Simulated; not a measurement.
Nudged elastic band run: C3H7BOS

Input file:

```yaml
crystal:
  periodic: [false, false, false]
  atoms:
    - { symbol: C, position_ang: [-0.642123, -2.518458, -0.29348] }
    - { symbol: C, position_ang: [-0.041162, -1.359035, -0.038294] }
    - { symbol: O, position_ang: [-0.688051, -0.146379, -0.302924] }
    - { symbol: B, position_ang: [-0.179024, 1.119983, -0.067655] }
    - { symbol: C, position_ang: [1.233579, 1.405953, 0.549729] }
    - { symbol: S, position_ang: [-1.284592, 2.533137, -0.533396] }
    - { symbol: H, position_ang: [-1.642378, -2.554251, -0.708645] }
    - { symbol: H, position_ang: [-0.137768, -3.454375, -0.087234] }
    - { symbol: H, position_ang: [0.957608, -1.27134, 0.378056] }
    - { symbol: H, position_ang: [2.0328, 0.981129, -0.07447] }
    - { symbol: H, position_ang: [1.431187, 2.476287, 0.655418] }
    - { symbol: H, position_ang: [1.331839, 0.949918, 1.545194] }
    - { symbol: H, position_ang: [-2.351414, 1.802732, -1.007498] }
basis:
  gaussian: { orbitals: "6-31G" }
hamiltonian:
  xc: b3lyp
  dispersion: d4
neb:
  order_check: false
  images: 9
  f_tol: 0.05
  max_iterations: 31
  initial_path: idpp
  final_atoms:
    - { symbol: C, position_ang: [-0.65290107, -2.51418582, -0.49951864] }
    - { symbol: C, position_ang: [-0.79744801, -1.32927592, 0.08910363] }
    - { symbol: O, position_ang: [0.26288181, -0.42230373, 0.16630119] }
    - { symbol: B, position_ang: [0.24398859, 0.95952898, 0.12383279] }
    - { symbol: C, position_ang: [1.56174724, 1.7298683, 0.45181657] }
    - { symbol: S, position_ang: [-1.28359883, 1.93837564, -0.3247324] }
    - { symbol: H, position_ang: [0.28038192, -2.80066919, -0.96986688] }
    - { symbol: H, position_ang: [-1.47250235, -3.22206956, -0.51220742] }
    - { symbol: H, position_ang: [-1.70915895, -1.00739984, 0.58498846] }
    - { symbol: H, position_ang: [2.3178733, 1.51312437, -0.31617482] }
    - { symbol: H, position_ang: [1.43231378, 2.81513604, 0.49910385] }
    - { symbol: H, position_ang: [1.97810836, 1.38333144, 1.40653634] }
    - { symbol: H, position_ang: [-2.14118478, 0.92184028, -0.68438166] }
```

Command:

```bash
$ dft run input.yaml --threads 1 --pin off --max-ram 2048MiB --backend cpu --events-out ev --progress --plain --runs-dir out
```

Output, in part (warnings, iteration lines, the closing report on the highest movable image, with atoms numbered from 0):

```
NEB end point (image 0): max|allowed force component| = 4.903e-3 eV/Å (the criterion of neb.relax_end_points is 1.000e-2)
NEB end point (image 10): max|allowed force component| = 1.201e-2 eV/Å (the criterion of neb.relax_end_points is 1.000e-2)
NEB iter   1: max|band force component| = 8.970e-1 eV/Å  barrier→ = 0.4129 eV  barrier← = 0.3527 eV  Δτ_max = 0.1670 Å  (298 SCF iters)
NEB iter   2: max|band force component| = 7.096e-1 eV/Å  barrier→ = 0.3698 eV  barrier← = 0.3097 eV  Δτ_max = 0.0709 Å  (260 SCF iters)
NEB iter   3: max|band force component| = 2.352e-1 eV/Å  barrier→ = 0.3395 eV  barrier← = 0.2794 eV  CI = image 5  Δτ_max = 0.1723 Å  (261 SCF iters)
NEB iter   4: max|band force component| = 2.346e-1 eV/Å  barrier→ = 0.3468 eV  barrier← = 0.2867 eV  CI = image 5  Δτ_max = 0.0782 Å  (254 SCF iters)
NEB iter   5: max|band force component| = 1.429e-1 eV/Å  barrier→ = 0.3456 eV  barrier← = 0.2855 eV  CI = image 5  Δτ_max = 0.0838 Å  (264 SCF iters)
NEB iter   6: max|band force component| = 1.346e-1 eV/Å  barrier→ = 0.3442 eV  barrier← = 0.2841 eV  CI = image 5  Δτ_max = 0.0137 Å  (258 SCF iters)
NEB iter   7: max|band force component| = 9.652e-2 eV/Å  barrier→ = 0.3438 eV  barrier← = 0.2837 eV  CI = image 5  Δτ_max = 0.0366 Å  (220 SCF iters)
NEB iter   8: max|band force component| = 4.420e-2 eV/Å  barrier→ = 0.3433 eV  barrier← = 0.2832 eV  CI = image 5  Δτ_max = 0.0283 Å  (255 SCF iters)
NEB iter   9: max|band force component| = 4.279e-2 eV/Å  barrier→ = 0.3429 eV  barrier← = 0.2828 eV  CI = image 5  Δτ_max = 0.0000 Å  (277 SCF iters)
Total energy: -16783.32522647 eV, -616.7758259263 hartree
Atom 0 at    -0.844546    -2.530223    -0.259112 Å, force     0.009356    -0.010008     0.003870 eV/Å
Atom 1 at    -0.406393    -1.414709     0.323588 Å, force    -0.001329    -0.018152    -0.002487 eV/Å
Atom 2 at    -0.218507    -0.239340    -0.381448 Å, force    -0.004073     0.015755     0.001685 eV/Å
Atom 3 at     0.074446     1.081001    -0.091846 Å, force     0.002284    -0.006618    -0.003426 eV/Å
Atom 4 at     1.545226     1.608192    -0.047162 Å, force     0.004214     0.006310    -0.001323 eV/Å
Atom 5 at    -1.330236     2.270491     0.185545 Å, force     0.001214    -0.000045     0.003255 eV/Å
Atom 6 at    -1.080764    -2.567474    -1.315812 Å, force     0.002165     0.011168     0.003366 eV/Å
Atom 7 at    -0.963726    -3.433516     0.325903 Å, force    -0.004626    -0.000989    -0.002373 eV/Å
Atom 8 at    -0.159379    -1.350457     1.379764 Å, force    -0.006301     0.007852     0.001580 eV/Å
Atom 9 at     2.040284     1.394904    -1.004848 Å, force     0.003333    -0.000667    -0.001785 eV/Å
Atom 10 at     1.625713     2.680579     0.150990 Å, force    -0.003132    -0.000481    -0.001379 eV/Å
Atom 11 at     2.120027     1.071071     0.721552 Å, force    -0.001377    -0.003252    -0.001110 eV/Å
Atom 12 at    -2.381645     1.394781     0.027686 Å, force    -0.001728    -0.000872     0.000127 eV/Å
Dipole moment:     0.118827    -0.343410     0.154284 e Å
```

The forces met the threshold. The band force fell under the threshold earlier too, but the program's further tests of the path sent the band on. A vibrational analysis at the climbing image gives one clearly imaginary mode, 158i cm⁻¹: a first-order saddle point. Limits of this set-up: no polarisation functions.

Final band (atoms are numbered from 1 in the order of the input):

```
image  path coordinate (Å)  energy (kJ/mol)  dihedral C2–O3–B4–C5 (°)
    0                 0.00              0.0                         0
    1                 0.66              0.7                         4
    2                 1.32              3.1                        10
    3                 1.98             10.7                        26
    4                 2.64             24.8                        53
    5                 3.29             33.1                        91
    6                 3.82             27.7                       118
    7                 4.34             17.5                       139
    8                 4.86              9.0                       155
    9                 5.39              6.0                       168
   10                 5.91              5.8                       171
```

Time of the run: 6.4 min on 1 CPU thread of a shared host.
